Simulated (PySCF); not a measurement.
Al(F)2(OH)(OH2) (AlF₂H₃O₂), SMILES O.[OH][Al]([F])[F] (of its parts, which are bonded in the computed structure), neutral, multiplicity 1.

Coordinates come from a B3LYP-D3(BJ)/def2-SVP optimisation. Other conformers were not sampled.

The numbers are results of PySCF 2.14.0 with IEF-PCM-B3LYP/def2-SVP, not measurements.

The values are the electrostatic part of the solvation free energy, E(continuum) − E(gas) at the gas-phase geometry, in a cavity of scaled van der Waals radii (PySCF's table); cavitation and dispersion terms are not included. A continuum can't describe solvent molecules that bind to the metal. In vacuum the orbital gap is 7.62 eV. The dipole moment in vacuum is 4.06 D.

Computed values in water (ε = 78.36), 1-octanol (ε = 9.86), tetrahydrofuran (ε = 7.43):
| solvent | ε | ΔG(elec) (kcal/mol) | dipole (D) | gap (eV) |
|---|---|---|---|---|
| water | 78.36 | -16.8 | 4.59 | 8.46 |
| 1-octanol | 9.86 | -14.6 | 4.52 | 8.38 |
| tetrahydrofuran | 7.43 | -13.8 | 4.50 | 8.36 |
